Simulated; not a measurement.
**One arrangement of a pair**

The pair of F⁻ (SMILES [F-], atom 1) and C2H6O (SMILES COC, atoms 2–10), both closed shells, in one local arrangement (a lower one may exist), relaxed at PBE0-D4/def2-TZVPD:

```csv
atom,x (Å),y (Å),z (Å)
F1,0.1278,1.6374,-3.1329
C2,-0.2424,-1.0334,1.1008
O3,-0.3419,-0.6889,-0.2366
C4,0.1716,0.6110,-0.4967
H5,0.8051,-1.0336,1.4509
H6,-0.6529,-2.0399,1.2332
H7,-0.8036,-0.3380,1.7497
H8,1.2309,0.6556,-0.1927
H9,0.0865,0.8781,-1.5810
H10,-0.3809,1.3518,0.1054
```

Computed with an electronic-structure code (basis: def2-TZVPPD, with def2-QZVPPD for the basis limit); correlated methods freeze the cores. B3LYP uses VWN-RPA correlation. Extrapolation: Hartree–Fock as exp(−7.88 √X), correlation as X^−2.97. Interaction energies count from these two fragments, frozen as in the pair, with the counterpoise correction; negative means bound.

(1) What is the interaction energy by CCSD(T) at an estimated basis limit (MP2 extrapolated from triple and quadruple zeta, plus CCSD(T) − MP2 in triple zeta)? (An estimate is asked for; the value comes from the calculation.)

(2) Which atoms make the shortest contact between the fragments?

T1 diagnostic: at most 0.023.

Answers

(1) By the calculation: -10.84 kcal/mol. Hartree–Fock alone gives -7.63 kcal/mol at the basis limit. It counts from the two fragments frozen as in the pair.

The same quantity by other methods in triple zeta, and each one's difference from that estimate:
| method | E_int (kcal/mol) | difference |
| --- | --- | --- |
| PBE-D4 | -12.04 | -1.20 |
| revPBE-D4 | -11.18 | -0.34 |
| BLYP-D4 | -10.94 | -0.10 |
| r2SCAN-D4 | -11.91 | -1.07 |
| B97M-V | -11.49 | -0.65 |
| PBE0-D4 | -11.77 | -0.93 |
| B3LYP-D4 | -11.14 | -0.30 |
| HSE06-D4 | -11.78 | -0.94 |
| wB97X-V | -10.49 | 0.35 |
| wB97M-V | -10.82 | 0.02 |
| B2PLYP | -10.04 | 0.80 |
| HF | -7.57 | 3.28 |
| MP2 | -9.72 | 1.12 |
| CCSD | -9.66 | 1.18 |
| CCSD(T) | -10.10 | 0.74 |
Differences are method less estimate.

(2) F1 and H9, 1.73 Å apart.

Energy to bend the free fragments (PBE0-D4 minima) into their shapes in the pair, CCSD(T)/def2-TZVPPD: C2H6O 1.10 kcal/mol. This must be added to the interaction energy to get the binding energy from relaxed fragments.

Basis-set superposition shift (counterpoise-corrected less uncorrected): CCSD(T) 0.81; MP2 0.80; HF 0.04; PBE0-D4 0.06; wB97M-V 0.05 kcal/mol.

For scale, one of the runs: CCSD(T)/def2-TZVPPD, 256 basis functions, launched by `dft run in.yaml --threads 4 --pin off --events-out ev --progress --plain --max-ram 9574MiB`. Hardware: 4 CPU threads of an Arm Neoverse V1, shared host. Wall time 3.3 min; peak host memory 6.2 GiB.
